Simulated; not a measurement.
The numbers below are computed, except where a source is named.
Species: the chlorine ion Cl3+. Configuration: [Ne] 3s2 3p2. Code: a radial shooting solver on a logarithmic mesh with Libxc functionals. Model: scalar-relativistic Kohn-Sham, r2SCAN, spin-polarised, spherical densities, finite nucleus; open shells are filled with parallel spins first; meta-GGA in the generalised Kohn-Sham scheme; Fermi nuclear charge, rms radius 3.3654 fm.

X-ray form factor f0, the Fourier transform of the density (f0(0) = 14):

sin(theta)/lambda (1/angstrom),f0 (electrons)
0.05,13.793
0.1,13.215
0.15,12.380
0.2,11.429
0.25,10.487
0.3,9.634
0.4,8.296
0.5,7.348
0.6,6.586
0.8,5.213
1,4.000
1.25,2.866
1.5,2.156
2,1.501

Timing: the run behind this took 0.16 s (wall time) on one thread (processor not recorded).
